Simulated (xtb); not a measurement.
C$_{2}$H$_{10}$Al$_{2}$, singlet, at a GFN2-xTB geometry (such geometries of metal compounds can be far from the true shape); GFN2-xTB with ALPB(water) (xtb).

Input for xtb:
```
$ xtb mol.xyz --gfn 2 --chrg 0 --uhf 0 --alpb water --json

# file mol.xyz
14

Al     1.28736537    -0.01642584     0.22825477
Al    -1.29083694     0.01525372     0.20781473
C      0.02296813     1.65687461    -0.32912975
H      0.89539828     2.29703449    -0.10511443
H     -0.83691170     2.31832018    -0.11884823
H      0.03035899     1.54625732    -1.43281829
H      1.69750573    -0.02562045     1.72313156
H      2.40877121    -0.02718069    -0.84858799
C     -0.01765425    -1.65508046    -0.33835543
H     -0.89351296    -2.29639794    -0.13170284
H      0.83879701    -2.31768363    -0.11796905
H     -0.00747711    -1.53853160    -1.44141118
H     -1.72472561     0.01643009     1.69600003
H     -2.39495672     0.03184494    -0.88667205
```

It wrote (shortened):

```
   ID    Z sym.   atoms
    1   13 Al     1, 2
    2    6 C      3, 9
    3    1 H      4-8, 10-14

           -------------------------------------------------
          |                Calculation Setup                |
           -------------------------------------------------

           -------------------------------------------------
          |                 G F N 2 - x T B                 |
           -------------------------------------------------

      * Solvation model:               ALPB
        Solvent                        water
        Parameter file                 internal GFN2-xTB/ALPB
        Dielectric constant                8.0200E+01
        Reference state                gsolv [1 M gas/solution]
        Free energy shift                  1.0808E-03 Eh       6.7819E-01 kcal/mol
        Temperature                        2.9815E+02 K
        Density                            1.0000E+00 kg/L
        Solvent mass                       1.8000E+01 g/mol
        Interaction kernel             P16
        Born radius scaling (c1)           1.4744E+00
        Born radii integrator          GBOBC
        Born offset                        0.0000E+00 a0       0.0000E+00 AA
        H-bond correction              true
        Ion screening                  false
        Surface tension                    1.0000E-05 Eh       1.5569E+01 dyn/cm
        Grid points                               230 per atom

          ...................................................
          :                      SETUP                      :
          :.................................................:
          :  # basis functions                  38          :
          :  # atomic orbitals                  36          :
          :  # shells                           20          :
          :  # electrons                        24          :
          :  max. iterations                   250          :
          :  Hamiltonian                  GFN2-xTB          :
          :  restarted?                      false          :
          :  GBSA solvation                   true          :
          :  PC potential                    false          :
          :  electronic temp.          300.0000000     K    :
          :  accuracy                    1.0000000          :
          :  -> integral cutoff          0.2500000E+02      :
          :  -> integral neglect         0.1000000E-07      :
          :  -> SCF convergence          0.1000000E-05 Eh   :
          :  -> wf. convergence          0.1000000E-03 e    :
          :  Broyden damping             0.4000000          :
          :  net charge                          0          :
          :  unpaired electrons                  0          :
          ...................................................

 iter      E             dE          RMSdq      gap      omega  full diag
   1    -11.5177118 -0.115177E+02  0.111E+01    4.69       0.0  T
   2    -11.6056315 -0.879197E-01  0.825E+00    5.20       1.0  T
   3    -11.6278162 -0.221847E-01  0.283E+00    4.97       1.0  T
   4    -11.6340079 -0.619163E-02  0.282E+00    5.62       1.0  T
   5    -11.6380545 -0.404665E-02  0.920E-01    5.58       1.0  T
   6    -11.6387924 -0.737860E-03  0.564E-01    5.42       1.0  T
   7    -11.6396839 -0.891512E-03  0.168E-01    5.45       1.0  T
   8    -11.6396793  0.453381E-05  0.173E-01    5.44       1.0  T
   9    -11.6397110 -0.316041E-04  0.794E-02    5.43       1.0  T
  10    -11.6397181 -0.717737E-05  0.182E-02    5.42       1.5  T
  11    -11.6397184 -0.250779E-06  0.720E-03    5.42       3.7  T
  12    -11.6397185 -0.126952E-06  0.171E-03    5.42      15.6  T
  13    -11.6397185 -0.667327E-08  0.393E-04    5.42      67.9  T
  14    -11.6397185 -0.184675E-09  0.233E-04    5.42     114.6  T

   *** convergence criteria satisfied after 14 iterations ***

         :::::::::::::::::::::::::::::::::::::::::::::::::::::
[...]
         :: total energy             -11.507607858603 Eh    ::
[...]
        19                         -0.0801658              -2.1814
        20                         -0.0538162              -1.4644
        21                         -0.0462328              -1.2581
        22                         -0.0401649              -1.0929
        23                          0.0087907               0.2392
       ...                                ...                  ...
        36                          1.5974158              43.4679
      -------------------------------------------------------------
                  HL-Gap            0.1992720 Eh            5.4225 eV
             Fermi-level           -0.3008112 Eh           -8.1855 eV

     #   Z          covCN         q      C6AA      α(0)
     1  13 Al       4.261     0.384    93.024    19.654
     2  13 Al       4.261     0.384    93.024    19.654
     3   6 C        4.333    -0.235    25.099     7.115
     4   1 H        0.930     0.091     1.865     2.136
     5   1 H        0.930     0.091     1.865     2.136
     6   1 H        0.922     0.099     1.790     2.092
     7   1 H        0.881    -0.203    11.061     5.206
     8   1 H        0.880    -0.228    13.251     5.699
     9   6 C        4.333    -0.235    25.099     7.115
    10   1 H        0.930     0.091     1.865     2.136
    11   1 H        0.930     0.091     1.865     2.136
    12   1 H        0.922     0.099     1.790     2.092
    13   1 H        0.881    -0.203    11.064     5.207
    14   1 H        0.880    -0.228    13.248     5.698

 Mol. C6AA /au·bohr⁶  :       2574.947882
 Mol. C8AA /au·bohr⁸  :      99362.335213
 Mol. α(0) /au        :         88.074497

Wiberg/Mayer (AO) data.
largest (>0.10) Wiberg bond orders for each atom

 ---------------------------------------------------------------------------
     #   Z sym  total        # sym  WBO       # sym  WBO       # sym  WBO
 ---------------------------------------------------------------------------
     1  13 Al   3.435 --     8 H    0.856     7 H    0.844     9 C    0.572
                             3 C    0.572     2 Al   0.230
     2  13 Al   3.435 --    14 H    0.856    13 H    0.844     9 C    0.572
                             3 C    0.572     1 Al   0.230
     3   6 C    3.892 --     6 H    0.875     4 H    0.875     5 H    0.875
                             1 Al   0.572     2 Al   0.572
     4   1 H    0.992 --     3 C    0.875
     5   1 H    0.992 --     3 C    0.875
     6   1 H    0.990 --     3 C    0.875
     7   1 H    0.959 --     1 Al   0.844
     8   1 H    0.948 --     1 Al   0.856
     9   6 C    3.892 --    12 H    0.875    10 H    0.875    11 H    0.875
                             1 Al   0.572     2 Al   0.572
    10   1 H    0.992 --     9 C    0.875
    11   1 H    0.992 --     9 C    0.875
    12   1 H    0.990 --     9 C    0.875
    13   1 H    0.959 --     2 Al   0.844
    14   1 H    0.948 --     2 Al   0.856
 ---------------------------------------------------------------------------

Topologies differ in total number of bonds
Writing topology from bond orders to xtbtopo.mol

molecular dipole:
                 x           y           z       tot (Debye)
 q only:        0.005       0.002      -0.571
   full:        0.006       0.002      -0.768       1.953
molecular quadrupole (traceless):
                xx          xy          yy          xz          yz          zz
 q only:       -8.099       0.223      10.091      -0.047       0.034      -1.992
  q+dip:       -9.463       0.260      11.745      -0.056       0.040      -2.282
   full:      -10.323       0.320      15.805      -0.037       0.060      -5.482

           -------------------------------------------------
          | TOTAL ENERGY              -11.507607858603 Eh   |
          | GRADIENT NORM               0.012357638235 Eh/α |
          | HOMO-LUMO GAP               5.422466985813 eV   |
           -------------------------------------------------

normal termination of xtb
```
